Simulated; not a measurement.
`[AlH2][NH]CS` and `BNCS` differ in one element.

PBE0-D4/def2-TZVP geometries, multiplicity 1. Each molecule was computed in one conformer, which needn't be the lowest.

| property | `[AlH2][NH]CS` |
| --- | --- |
| HOMO–LUMO gap (PBE/def2-TZVPP) / eV | 3.89 |
| LUMO energy (PBE/def2-TZVPP) / eV | -1.70 |
| size of the dipole moment (ωB97M-V/def2-TZVPP) / D | 1.72 |
| HOMO–LUMO gap (PBE0/def2-TZVPP) / eV | 5.86 |
| size of the dipole moment (B3LYP/def2-TZVPP) / D | 1.74 |
| LUMO energy (PBE0/def2-TZVPP) / eV | -0.93 |

(1) Give the same properties after the change, and the shifts. (Estimate.)

Results:

(1) Computed: 
```csv
property,`BNCS`,shift
HOMO–LUMO gap (PBE/def2-TZVPP) / eV,4.82,0.93
LUMO energy (PBE/def2-TZVPP) / eV,-1.14,0.56
size of the dipole moment (ωB97M-V/def2-TZVPP) / D,2.10,0.38
HOMO–LUMO gap (PBE0/def2-TZVPP) / eV,7.02,1.16
size of the dipole moment (B3LYP/def2-TZVPP) / D,2.10,0.36
LUMO energy (PBE0/def2-TZVPP) / eV,-0.17,0.76
```

With PBE0 the HOMO falls by 0.38 eV and the LUMO rises by 0.76 eV, so the gap widens by about 1.14 eV. PBE moves the HOMO by -0.38 eV and ωB97M-V by -0.39 eV. Dipoles are sizes alone; their direction can turn.

B3LYP here is the variant with VWN-RPA as its local correlation; programs differ in this.

Positive LUMOs are unbound, so they and the gaps depend on the basis.

Wall times of runs on species here (10 atoms): PBE0-D4/def2-TZVPP single point (2 runs), 3 to 4.1 s each; B97M-V/def2-TZVPP single point (2 runs), 8 to 13 s each; PBE0-D4/def2-TZVP relaxation (2 runs), 32 to 46 s each; PBE0-D4/def2-TZVP vibrational analysis (2 runs), 2.2 to 2.9 min each. They ran on 2 threads of AMD EPYC 9R14 or Intel Xeon Platinum 8375C. The hosts were shared, so the times are rough. The program was a development build.
